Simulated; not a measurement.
Molecule: 1,2,3,4-tetrahydro-1,4-disiline, C4H10Si2, net charge 0, singlet state. SMILES: C1=C[SiH2]CC[SiH2]1
Structure (B3LYP-D3(BJ)/def2-TZVP minimum search):
```
C
H 1 1.0938
H 1 1.0948 2 106.06
C 1 1.5453 2 110.88 3 -119.63
H 4 1.0938 1 110.88 2 52.24
H 4 1.0948 5 106.06 1 119.63
Si 1 1.8817 2 109.33 3 116.42
H 7 1.4849 1 111.15 2 -70.25
H 7 1.4871 8 107.41 1 -120.78
C 7 1.8718 8 109.30 9 -118.79
C 10 1.3417 7 124.64 8 -133.02
H 10 1.0904 11 117.99 7 -178.99
H 11 1.0904 10 117.99 12 -0.61
Si 11 1.8718 13 117.37 10 -179.06
H 14 1.4849 11 109.30 13 45.98
H 14 1.4871 15 107.41 11 118.79
```

Quantity: atomisation energy (electronic, to ground-state atoms), in kJ/mol. Cores are frozen in the correlated levels unless marked. Open shells are spin-unrestricted. No spin-orbit coupling. Non-relativistic. The coupled-cluster limit lacks core correlation, which all-electron functionals hold. CBS(X,Y): correlation extrapolated as X^-3; Hartree-Fock from the larger set.

```tsv
level	program	atomisation energy (kJ/mol)
revPBE-D4/def2-TZVPD	unnamed code + dftd4	6070.0
B3LYP/def2-TZVPD	unnamed code	6035.0
```

Problem. Estimate the value at CCSD(T)/CBS(cc-pV(T+d)Z,cc-pV(Q+d)Z) as computed with an electronic-structure code.

Solution. 6112.3 kJ/mol
